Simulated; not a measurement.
Reactions of BFH4OSi, SMILES `FBO[SiH3]`.

Gas-phase electronic energies from the program, PBE0-D4/def2-TZVP geometries. CCSD(T)/CBS is the MP2 limit (def2-TZVPP, def2-QZVPP) plus CCSD(T) − MP2 in def2-TZVPP, frozen cores. This one scheme is used for every species. def2 core potentials past Kr. For Ge, In, Se outer-core shells are correlated without core-valence functions, which leaves a few kJ/mol of doubt a bond. Scalar relativity is left out up to krypton. Each species was taken in one conformer, which may not be the lowest.

```tsv
reaction	MP2/CBS(def2) (kJ/mol)
`FBO[SiH3]` + `C[SiH](O)S` → `C[Si](O)(S)BF` + silanol	190
`FBO[SiH3]` + `[CH3][InH][C]#N` → `N#CBF` + `[CH3][InH][O][SiH3]`	95
`FBO[SiH3]` + `CC#CS[SiH3]` → `[SiH3]C#CS[SiH3]` + `COBF`	124
`FBO[SiH3]` + H₂Se → `FB[SeH]` + silanol	74
`FBO[SiH3]` + ethanol → `CCOBF` + silanol	-5
`FBO[SiH3]` + `N[SiH2]F` → `F[SiH2]N[SiH3]` + `OBF`	32
`FBO[SiH3]` + `C[BH][GeH2][CH3]` → `C[BH][GeH2][SiH3]` + `COBF`	151
`FBO[SiH3]` + CH₃OH → `COBF` + silanol	-4
```

Question: Give the CCSD(T)/CBS values in the same order. (An estimate is asked.)

Answer: Computed: 185, 97, 119, 78, -4, 32, 140, -3 kJ/mol.

Largest T1 diagnostic: 0.015, for `N#CBF`.

Wall-clock times of runs on species here: PBE0-D4/def2-TZVP vibrational analysis (15 runs), 4.5 s to 2.5 min each. They ran on 2 to 4 threads of AMD EPYC 7R13 or Arm Neoverse V2 (where recorded), plus one NVIDIA H100 GPU for 2 of the runs. Some shared hosts and GPUs; development build.
